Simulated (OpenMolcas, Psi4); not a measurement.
How methods differ on CH6AlNO (SMILES [CH3][Al]([NH2])[OH])

The species is CH6AlNO (10 atoms), meant as a singlet with charge 0. SMILES: `[CH3][Al]([NH2])[OH]`. The coordinates come from a PBE0-D4/def2-TZVP relaxation. This is one conformer, not always the lowest.

```xyz
10

C    -1.2563    1.0594   -0.0799
Al    0.3601   -0.0118   -0.1539
N     0.4975   -1.5534    0.7068
O     1.6658    0.5715   -1.0744
H    -1.6278    1.2769   -1.0853
H    -1.0647    2.0236    0.3999
H    -2.0580    0.5656    0.4747
H    -0.2398   -1.9508    1.2658
H     1.3013   -2.1590    0.7195
H     2.5049    0.1267   -1.1701
```

Each level gives the HOMO–LUMO gap (eV). The values are calculated.

```csv
level,kind,program,value (eV),CPU time
SVWN5/6-31G* (spherical functions),LDA,OpenMolcas,5.19,-
BLYP/6-31G* (spherical functions),GGA,OpenMolcas,5.06,-
PBE/6-31G* (spherical functions),GGA,OpenMolcas,5.19,-
M06-L/6-31G* (spherical functions),meta-GGA,OpenMolcas,6.22,-
r2SCAN/6-31G* (spherical functions),meta-GGA,OpenMolcas,6.08,-
BHLYP/6-31G* (spherical functions),global hybrid,Psi4,9.61,9.1 s
M06-2X/6-31G* (spherical functions),hybrid meta-GGA,Psi4,9.61,23 s
PBE0/6-31G* (spherical functions),global hybrid,OpenMolcas,7.53,-
```

The values span 5.06 to 9.61 eV. Orbital gaps aren't excitation energies; they tend to grow with the share of exact exchange. Times are those of the runs behind each value, whatever else they computed, on shared processors of several kinds: orders of magnitude only.

Hardware for the timed runs behind this: one thread of Intel Xeon 6975P-C (Granite Rapids) or Intel Xeon Platinum 8259CL (Skylake/Cascade Lake). The hosts were shared with other jobs.
